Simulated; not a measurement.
Reactions of ClFHISi (`F[SiH](Cl)I`).

Isolated molecules relaxed with PBE0-D4/def2-TZVP; ΔE leaves out vibrations. CBS: MP2 limit from def2 TZ/QZ plus the TZ coupled-cluster correction, frozen cores. This one scheme is used for every species. def2 core potentials past Kr. For Ge, I, Se outer-core shells are correlated without core-valence functions, which leaves a few kJ/mol of doubt a bond. Scalar relativity is left out up to krypton. Each species was taken in one conformer, which may not be the lowest.

```
                                                                           reaction  CCSD(T)/CBS(def2) (kJ/mol)
                   `F[SiH](Cl)I` + `C[SiH](S)Cl` → `C[Si@@H](Cl)S[Si@@H](F)Cl` + HI                           ?
                    `F[SiH](Cl)I` + `[Cl][Ge][Cl]` → `Cl[SiH](Cl)I` + `[F][Ge][Cl]`                          50
      `F[SiH](Cl)I` + `[Cl][Al]1[CH2][NH]1` → `F[Si](Cl)(Cl)I` + `[CH2]1[NH][AlH]1`                          61
                                              `F[SiH](Cl)I` + H₂ → `F[SiH2]Cl` + HI                           ?
                        `F[SiH](Cl)I` + `C[SiH]1CN1` → `F[SiH2]I` + `C[Si]1(Cl)CN1`                           ?
                    `F[SiH](Cl)I` + `C[Se][SiH2]S` → `F[SiH](S)I` + `C[Se][SiH2]Cl`                           1
                                           `F[SiH](Cl)I` + H–F → `F[SiH](F)Cl` + HI                         -67
`F[SiH](Cl)I` + `[NH2][GeH]([OH])[CH2]Cl` → `ClC[SiH](Cl)I` + `[NH2][GeH]([OH])[F]`                          45
              `F[SiH](Cl)I` + `CO[SiH2][SiH2]N` → `CO[SiH](Cl)I` + `N[SiH2][SiH2]F`                          -9
```

(1) Fill in the missing values. (Best estimate.)

Largest T1 diagnostic: 0.015, for `[CH2]1[NH][AlH]1`.

Results:

(1) Computed: `F[SiH](Cl)I` + `C[SiH](S)Cl` → `C[Si@@H](Cl)S[Si@@H](F)Cl` + HI: +11.6 kJ/mol; `F[SiH](Cl)I` + H₂ → `F[SiH2]Cl` + HI: +64.8 kJ/mol; `F[SiH](Cl)I` + `C[SiH]1CN1` → `F[SiH2]I` + `C[Si]1(Cl)CN1`: -5.5 kJ/mol.

Wall times of runs on species here (2 to 14 atoms): PBE0-D4/def2-TZVP relaxation (26 runs), 0.15 to 96 s each on 2 to 4 threads, plus one NVIDIA H100 GPU for 2 of the runs; PBE0-D4/def2-TZVP vibrational analysis (22 runs), 0.15 s to 4.9 min each on 2 to 4 threads. They ran on various AMD EPYC, Arm Neoverse and Intel Xeon processors (where recorded). Some hosts and some GPUs were shared, and the program was a development build.
